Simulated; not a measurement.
Relaxed structures of C2H5NSi, singlet (PBE0-D4/def2-TZVP; forces vanish, vibrations not checked; lower isomers may exist, and structures with a doubtful reference or unclear bonds are left out; Å). Program: an electronic-structure code. Basis: def2-TZVPP. Cores are frozen in the correlated methods.

(1) Rank them by CCSD(T) energy, lowest first, and give each one's height above the lowest. Links in brackets join atoms within 1.22 times the sum of their covalent radii (1.1 for two metals). (To be estimated.)
A.
C₂H₅NSi (CN=C=[SiH2])
```
9
angstrom
C 0.7560 -0.1357 -0.1738
Si 2.5603 -0.4647 -0.5816
N -0.3601 -0.1192 0.1471
C -1.7130 -0.0411 0.5157
H 2.3345 0.0946 -1.9726
H 2.9360 0.8365 0.1000
H -2.1107 0.9504 0.2887
H -2.2845 -0.7921 -0.0321
H -1.8120 -0.2325 1.5855
```
B.
C₂H₅NSi ([CH2][N][Si][CH3])
```
9
angstrom
C 2.2381 -0.0234 -0.4451
Si 0.8004 1.2306 -0.3502
N -0.3975 0.1725 0.1320
C -1.4036 -0.4758 0.4872
H 2.0791 -0.6945 -1.2958
H 3.1878 0.4939 -0.5959
H 2.3055 -0.6361 0.4574
H -2.0664 -0.9571 -0.2404
H -1.6679 -0.5977 1.5434
```
C.
C₂H₅NSi (C=[Si]=NC)
```
9
angstrom
C 2.4996 0.0455 -0.7467
Si 0.8727 0.0713 -0.2799
N -0.5533 -0.1748 0.2227
C -1.9121 -0.0935 0.5913
H 2.7415 -0.0938 -1.7918
H 3.2382 0.4926 -0.0951
H -2.3531 0.8843 0.3687
H -2.5009 -0.8535 0.0667
H -2.0327 -0.2782 1.6642
```

T1 diagnostic: at most 0.018.

Results:

(1) Computed: B (0.00 kcal/mol), A (29.02 kcal/mol), C (41.13 kcal/mol). Heights count from the lowest.

For scale, one of the runs: CCSD(T)/def2-TZVPP, 205 basis functions, launched by `dft run in.yaml --threads 2 --pin off --events-out ev --progress --plain --max-ram 4352MiB`. The run took 79 s on 2 CPU threads of an Arm Neoverse V1 (shared host), with 2.6 GiB of host memory at its peak.
